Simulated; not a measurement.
`[OH][Al]([OH])[SeH]`. Charge 0, multiplicity 1.

Z-matrix (Å, degrees):
```
Al
O 1 1.684
Se 1 2.319 2 119.7
O 1 1.685 2 116.9 3 179.9
H 2 0.955 1 124.3 3 0.2
H 3 1.469 1 91.8 2 180.0
H 4 0.954 1 124.4 2 -180.0
```

(1) List the harmonic frequencies (cm⁻¹, unscaled) at PBE0-D4/def2-TZVP. (An estimate is asked.)

(2) Is this a minimum?

(3) Give the ideal-gas thermochemistry at 298.15 K and 1 bar (rigid rotor, harmonic oscillator; point group Cs, symmetry number 1).

## Answers

(1) The program gave: 133, 147, 202, 243, 270, 311, 368, 550, 607, 638, 802, 958, 2445, 3978, 3981.

(2) Yes, all 15 modes are real.

(3) Zero-point energy 93.5 kJ/mol; H(298) − E = 114.4 kJ/mol; entropy 348.9 J/(mol·K), of which translation 170.6, rotation 114.6, vibration 63.8; G(298) − E = 10.4 kJ/mol.

Wall times of runs on this molecule (7 atoms): PBE0-D4/def2-TZVP relaxation, 18 s; PBE0-D4/def2-TZVP vibrational analysis, 45 s. They ran on 2 threads of AMD EPYC 9R45. The hosts were shared with other jobs. The program was a development build.
